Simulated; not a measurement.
Task: U LXVI, 27 electrons, occupied as [Ar] 3d7 4s2 (not the ground configuration). Calculated with a radial shooting solver on a logarithmic mesh with Libxc functionals: Dirac Kohn-Sham, PBE, spin-unpolarised, spherical densities, finite nucleus; open shells fill j = l - 1/2 first; Fermi nuclear charge, rms radius 5.8571 fm.

Spin-orbit splittings of the eigenvalues, e(l+1/2) - e(l-1/2), with zeta = 2 splitting/(2l+1) and mean radii in bohr:

shell  occ.  splitting (eV)  zeta (eV)  <r> j=l-1/2  <r> j=l+1/2
2p        6            3855       2570      0.04560      0.05571
3p        6           955.6      637.1       0.1337       0.1502
3d        7           200.4      80.15       0.1287       0.1335
4p        0               ?          ?       0.2723       0.2951
4d        0           74.36      29.74       0.2786       0.2848

Estimate the 4p splitting.

Result: 346.5 eV (zeta = 231.0 eV).

Timing: the run behind this took 0.08 s on one thread (processor not recorded).
